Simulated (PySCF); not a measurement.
Electrostatic potential from atomic charges

Species: `CCC#C[SiH2]P[SiH2]C`. Coordinates (GFN2-xTB, Å) and charges (e) from the PBE0/pcSseg-1 density (PySCF):

```csv
atom,x,y,z,Mulliken,IAO,Hirshfeld,ESP-fitted
C1,2.032,1.945,-1.222,-0.2905,-0.4081,-0.1070,-0.1892
C2,2.009,0.714,-2.130,-0.2170,-0.2716,-0.0459,+0.2283
C3,1.056,-0.270,-1.658,+0.0185,+0.0050,-0.0159,-0.0644
C4,0.253,-1.071,-1.248,-0.4445,-0.3828,-0.1824,-0.3617
Si5,-0.934,-2.323,-0.600,+0.4916,+0.6046,+0.2933,+0.5293
P6,-0.824,-2.270,1.640,-0.3795,-0.2291,-0.0755,-0.4441
Si7,-1.937,-0.391,2.121,+0.4450,+0.5940,+0.2891,+0.6084
C8,-0.762,1.065,1.812,-0.6310,-0.7085,-0.2127,-0.5190
H9,2.294,1.660,-0.205,+0.1292,+0.1491,+0.0451,+0.0647
H10,1.055,2.424,-1.205,+0.1277,+0.1467,+0.0446,+0.0532
H11,2.765,2.663,-1.583,+0.1207,+0.1454,+0.0464,+0.0406
H12,1.741,1.007,-3.150,+0.1547,+0.1665,+0.0585,+0.0095
H13,3.001,0.254,-2.160,+0.1556,+0.1675,+0.0590,+0.0145
H14,-0.525,-3.669,-1.020,-0.0512,-0.1008,-0.0695,-0.0796
H15,-2.274,-2.007,-1.122,-0.0517,-0.1168,-0.0751,-0.1167
H16,-1.916,-3.096,1.824,+0.0728,-0.0010,-0.0103,+0.1146
H17,-3.162,-0.223,1.322,-0.0589,-0.1261,-0.0836,-0.1614
H18,-2.324,-0.480,3.535,-0.0552,-0.1109,-0.0792,-0.1360
H19,-1.236,2.009,2.062,+0.1414,+0.1572,+0.0432,+0.1111
H20,0.136,0.972,2.415,+0.1464,+0.1590,+0.0425,+0.1361
H21,-0.456,1.103,0.770,+0.1757,+0.1607,+0.0357,+0.1619
```

Points outside the species (Å): A (-1.4, 2.9, 4.7); B (4.8, 3.5, 2.4); C (1.6, 0.9, 5.2).

**Question.** Find the potential V = 14.3996 V·Å × Σ q/r of each set of charges at these points.

**Answer.** In volts:

```csv
point,nearest atom,distance (Å),Mulliken,IAO,Hirshfeld,ESP-fitted
A,H19,2.79,-0.031,-0.030,-0.021,+0.045
B,H9,4.06,+0.064,+0.018,+0.055,+0.079
C,H20,3.15,-0.119,-0.037,-0.002,-0.015
```

**Question.** How far are the other sets from the ESP-fitted one at these points?

**Answer.** Root-mean-square difference: Hirshfeld 0.042 V, IAO 0.057 V, Mulliken 0.075 V. The ESP scheme is a least-squares fit of atom-centred charges to the potential on four shells outside the van der Waals surface, with the total charge fixed.

**Question.** What energy would a point charge of -2 e have at B in the field of the ESP charges, leaving out polarisation?

**Answer.** -0.158 eV = -15.2 kJ/mol, an attraction.

The structure is a single GFN2-xTB conformer in the gas phase; no vibrational or solvent corrections.

The run behind these numbers computed NMR shieldings as well. On one thread of an Arm Neoverse N1, shared host with 64 logical CPUs at a one-minute load of 61, this took 90 s and 1.1 GiB of memory at its peak.

The values belong to the conformer `[CH3:1][CH2:2][C:3]#[C:4][SiH2:5][PH:6][SiH2:7][CH3:8]`: C4–Si5–P6–Si7 75°, Si5–P6–Si7–C8 -79°.
